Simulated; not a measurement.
Ideal-gas functions of `[F][Ga][O][SiH3]` radical at 600 K and 1 bar, from a frequency run at PBE0-D4/def2-TZVP.

Molar mass 135.83 g/mol, point group Cs (symmetry number 1), electronic degeneracy 2, moments of inertia 27.858, 333.29, 355.222 u Å². Harmonic wavenumbers (cm⁻¹, unscaled): 23, 57, 83, 177, 486, 660, 718, 732, 954, 956, 980, 1012, 2202, 2227, 2228.

Use S(trans) = R[1.5 ln M + 2.5 ln T − 1.1517]; rotational temperatures θ = 24.2544 K / I; S(rot) = R[ln(√π/σ · √(T³/θAθBθC)) + 1.5]; for each mode x = 1.438777 ν̃/T, S = R[x/(eˣ − 1) − ln(1 − e⁻ˣ)] and H = RT x/(eˣ − 1); 1 cm⁻¹ = 0.0119627 kJ/mol; R = 8.31446 J/(mol·K).

Question: By hand: the entropy, in J/(mol·K).

Answer: Translation 184.6. Rotation: θ = 0.8706, 0.0728, 0.0683 K, giving 119.6. Vibration, mode by mode: 32.41, 24.87, 21.75, 15.50, 7.50, 5.31, 4.75, 4.63, 3.04, 3.03, 2.89, 2.72, 0.27, 0.25, 0.25, in all 129.2. Electronic 5.8. Sum 439.2 J/(mol·K).

Question: By hand: H − E and G − E in kJ/mol, counted from the electronic energy.

Answer: Zero-point energy ½ × 13495 × 0.0119627 = 80.7; thermal vibration 31.8; translation, rotation and pV give 4 RT = 20.0. H − E = 132.5 kJ/mol, and G − E = 132.5 − 600 × 439.2/1000 = -131.0 kJ/mol.

Vibration gives 29 % of the entropy, 79.0 J/(mol·K) of it from the modes under 150 cm⁻¹: soft modes count most, and the harmonic formula is weakest for them. The sum counts one conformer and one mirror image; others add a mixing term.

Wall-clock times of runs on this molecule (7 atoms): PBE0-D4/def2-TZVP vibrational analysis, 48 s; PBE0-D4/def2-TZVP relaxation, 68 s. They ran on 4 threads of Intel Xeon 6975P-C. The hosts were shared with other jobs. The program was a development build.
